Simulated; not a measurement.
Results of a calculation; reference values are marked as such.
Es87+, 12 electrons, occupied as [Ne] 3s2. Level of theory: scalar-relativistic Kohn-Sham, PBE, spin-unpolarised, spherical densities, finite nucleus; Fermi nuclear charge, rms radius 5.85 fm (estimated from 0.836 A^(1/3) + 0.57 fm) (a radial shooting solver on a logarithmic mesh with Libxc functionals).

Radial electron density D(r) = 4 pi r^2 rho(r):

```
   r/bohr * D(r) (the largest magnitude, 167, reaches the edge; | marks zero)
 0.001319 |              *
 0.001624 |                  *
 0.002015 |                      *
 0.002481 |                           *
 0.003079 |                                 *
 0.003791 |                                      *
 0.004705 |                                          *
 0.005793 |                                              *
  0.00719 |                                               *
 0.008852 |                                             *
   0.0109 |                                          *
  0.01353 |                                      *
  0.01665 |                                    *
  0.02067 |                                      *
  0.02545 |                                            *
  0.03158 |                                                    *
  0.03889 |                                                      *
  0.04826 |                                               *
  0.05942 |                                  *
  0.07316 |                    *
   0.0908 |           *
   0.1118 |        *
   0.1387 |     *
   0.1708 |  *
    0.212 |*
    0.261 *
    0.324 *
   0.3989 *
```

D(r) has 2 maxima, at r = 0.00708, 0.0374 bohr, and minima at 0.0169 bohr, inside which lie 1.93 electrons.

The calculation behind this needed 0.07 s on one thread (processor not recorded).
